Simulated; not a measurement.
Rg, configuration [Rn] 5f14 6d10 7s1 (a chosen configuration; the ground configuration is not known).

All-electron calculation, Dirac Kohn-Sham, PBE, spin-unpolarised, spherical densities, finite nucleus; Fermi nuclear charge, rms radius 6.05 fm (estimated from 0.836 A^(1/3) + 0.57 fm). Program: a radial shooting solver on a logarithmic mesh with Libxc functionals.

Energy parts (eV):
| part | energy |
|---|---|
| total | -1257095.07 |
| kinetic | 1775741.53 |
| electron-nucleus | -3464372.86 |
| Hartree | 450322.10 |
| exchange-correlation | -18785.84 |

Orbitals (lengths in bohr, moments of r in powers of bohr; <r^-3> diverges for s and p1/2; r(max) is where P^2 peaks):
orbital,occ.,eigenvalue (eV),r(max),<1/r>,<r>,<r^-3>,small-component weight
1s1/2,2,-186712.0,0.005412,181.6,0.009997,-,2.01e-01
2s1/2,2,-37754.80,0.03526,48.51,0.04099,-,4.95e-02
2p1/2,2,-36794.19,0.02312,49.16,0.03187,-,5.02e-02
2p3/2,4,-26495.29,0.03495,28.44,0.04508,71560,3.81e-02
3s1/2,2,-10079.55,0.1014,17.03,0.1085,-,1.74e-02
3p1/2,2,-9603.928,0.09223,17.09,0.1003,-,1.75e-02
3p3/2,4,-7120.267,0.1152,11.58,0.1239,19360,1.39e-02
3d3/2,4,-6367.424,0.08712,11.48,0.1056,3507,1.38e-02
3d5/2,6,-5937.956,0.09276,10.64,0.1120,2352,1.30e-02
4s1/2,2,-2855.482,0.2246,7.246,0.2330,-,6.76e-03
4p1/2,2,-2622.200,0.2188,7.176,0.2284,-,6.69e-03
4p3/2,4,-1917.696,0.2609,5.303,0.2715,5652,5.30e-03
4d3/2,4,-1552.809,0.2469,5.135,0.2630,999.4,5.07e-03
4d5/2,6,-1437.859,0.2577,4.837,0.2745,646.1,4.79e-03
4f5/2,6,-958.7030,0.2110,4.622,0.2539,175.2,4.43e-03
4f7/2,8,-925.0312,0.2156,4.511,0.2593,158.9,4.31e-03
5s1/2,2,-726.9441,0.4483,3.340,0.4622,-,2.54e-03
5p1/2,2,-623.1160,0.4525,3.240,0.4700,-,2.43e-03
5p3/2,4,-423.3692,0.5320,2.514,0.5552,1594,1.87e-03
5d3/2,4,-271.6525,0.5508,2.309,0.5888,253.5,1.63e-03
5d5/2,6,-243.2097,0.5734,2.186,0.6146,160.3,1.52e-03
5f5/2,6,-65.5155,0.6211,1.801,0.7233,31.43,1.08e-03
5f7/2,8,-59.6926,0.6338,1.753,0.7411,27.94,1.04e-03
6s1/2,2,-124.7342,0.8944,1.470,0.9544,-,7.35e-04
6p1/2,2,-88.0739,0.9411,1.356,1.023,-,6.40e-04
6p3/2,4,-48.1560,1.139,1.037,1.266,293.5,4.21e-04
6d3/2,4,-8.1692,1.396,0.7435,1.761,25.98,2.18e-04
6d5/2,6,-5.4457,1.492,0.6744,1.944,14.49,1.80e-04
7s1/2,1,-8.3909,2.160,0.4980,2.577,-,9.51e-05
7p1/2,0,-2.3586,2.698,0.3613,3.562,-,4.65e-05

The highest occupied level is 6d5/2 at -5.446 eV. Summed over all electrons, <r^2> = 78.87 bohr^2, which gives a Langevin (diamagnetic) susceptibility term of -62.5 x 10^-6 cm^3/mol. The density falls to 0.001 e/bohr^3 at r = 4.37 bohr. The electron density at the nucleus is 3.199e+07 e/bohr^3.

Time and hardware: the calculation behind this took 0.26 s on one thread (processor not recorded).
